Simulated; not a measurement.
The structure below was handed to an optimiser as a first guess. TiH, multiplicity 6.

```xyz
2

Ti    -0.0059     0.0017    -0.9510
H      0.0059    -0.0017     0.9510
```
Charge 0, spin multiplicity 6.

### Question
Does this structure survive relaxation with PBE0/def2-TZVP, unrestricted as run, and what comes out?

### Answer
After 14 energy evaluations the energy has fallen by 9.89 kcal/mol and it ends as separated Ti + H (closest contact Ti1···H2 5.6 Å). Against the intended bonding: No longer counted as bonds: Ti1–H2 (1.90 → 5.60 Å). The end point (C∞v): shallow minimum of a very loose contact (lowest mode 26 cm⁻¹).

Final geometry:
```xyz
2

Ti    -0.0174     0.0050    -2.8012
H      0.0174    -0.0050     2.8012
```

At this level the state lies 60.7 kcal/mol above the end found at multiplicity 4. At the end point <S²> = 8.75. Which piece holds the spin is not read from the run. Distances between the pieces and their soft modes are only loosely converged. Bonds are judged by distance (1.2 times the sum of covalent radii, 1.32 for bridging hydrogen, 1.5 where pieces are held stiffly; atoms across a flat four-ring of two O, N, S or halogen bridges, and doubly bridged s-block atoms, are not joined).
